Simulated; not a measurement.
The francium ion Fr73+, configuration [Ne] 3s2 3p2. Method: scalar-relativistic Kohn-Sham, BLYP, spin-polarised, spherical densities, finite nucleus; open shells are filled with parallel spins first (spin-orbit coupling, left out, can overturn this in heavy ions); Fermi nuclear charge, rms radius 5.6951 fm; computed with a radial shooting solver on a logarithmic mesh with Libxc functionals.

Unscreened Slater integrals over Kohn-Sham orbitals (eV). They are taken over the spin-up orbitals.

F0(3p,3p): 164.26
F2(3p,3p): 81.687
F0(3p,3s): 163.77
G1(3p,3s): 106.19
F0(3p,2p): 217.33
F2(3p,2p): 56.867
G0(3p,2p): 23.016
G2(3p,2p): 25.539
F0(3p,2s): 212.53
G1(3p,2s): 18.245
F0(3s,3s): 163.70
F0(3s,2p): 213.53
G1(3s,2p): 22.905
F0(3s,2s): 210.57
G0(3s,2s): 18.636
F0(2p,2p): 439.86
F2(2p,2p): 207.22
F0(2p,2s): 415.37
G1(2p,2s): 240.49
F0(2s,2s): 400.52

Derived for the open shells (J is the average intra-shell exchange parameter used in DFT+U). 3p: J = F2/5 = 16.34 eV.

Cost: the run behind this took 0.11 s (wall time) on one thread (processor not recorded).
